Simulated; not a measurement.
Results of a calculation; reference values are marked as such.
All-electron atom: Hf4+ in [Kr] 4d10 4f14 5s1.75 5p6 5f0.25 (fractional occupations, a model configuration).

Code: a radial shooting solver on a logarithmic mesh with Libxc functionals. Model: Dirac Kohn-Sham, PBE, spin-unpolarised, spherical densities, finite nucleus; open shells fill j = l - 1/2 first; Fermi nuclear charge, rms radius 5.347 fm.

Energy parts (hartree):
total: -15091.9455
kinetic: 16875.3179
electron-nucleus: -37470.9630
Hartree: 5812.1021
exchange-correlation: -308.4026

Orbitals (lengths in bohr, moments of r in powers of bohr; r(90%) holds 90 % of the orbital's charge):
orbital  occ.  eigenvalue (hartree)  r(90%)      <r>   <1/r>      <r^2>
1s1/2       2             -2396.888  0.0345  0.01899   83.78  0.0004952
2s1/2       2             -411.0138   0.125  0.07978   20.31   0.007584
2p1/2       2             -392.6953   0.110  0.06612   20.28   0.005432
2p3/2       4             -348.8965   0.120  0.07385   17.23   0.006638
3s1/2       2             -94.88399   0.306   0.2082   7.451    0.04968
3p1/2       2             -86.74582   0.298   0.1981   7.367    0.04570
3p3/2       4             -77.35900   0.318   0.2124   6.581    0.05236
3d3/2       4             -63.55924   0.290   0.1863   6.472    0.04079
3d5/2       6             -61.51170   0.296   0.1908   6.284    0.04263
4s1/2       2             -20.39972   0.673   0.4683   3.122     0.2478
4p1/2       2             -17.06255   0.691   0.4747   3.012     0.2568
4p3/2       4             -14.91615   0.739   0.5076   2.738     0.2933
4d3/2       4              -9.42604   0.794   0.5287   2.519     0.3245
4d5/2       6              -9.03304   0.812   0.5402   2.452     0.3386
4f5/2       6              -2.25873    1.11   0.6612   1.944     0.5571
4f7/2       8              -2.19407    1.14   0.6723   1.915     0.5771
5s1/2    1.75              -4.04315    1.61    1.121   1.196      1.411
5p1/2       2              -3.07782    1.79    1.233   1.073      1.716
5p3/2       4              -2.77290    1.93    1.326  0.9840      1.983
5f5/2    0.25              -0.63740    5.29    3.585  0.3424      14.52
5f7/2       0              -0.63571    5.31    3.600  0.3416      14.65

The highest occupied level is 5f5/2 at -17.345 eV. Summed over all electrons, <r^2> = 31.81 bohr^2, which gives a Langevin (diamagnetic) susceptibility term of -25.2 x 10^-6 cm^3/mol. The density falls to 0.001 e/bohr^3 at r = 3.13 bohr.

The calculation behind this took 0.23 s on one thread (processor not recorded).
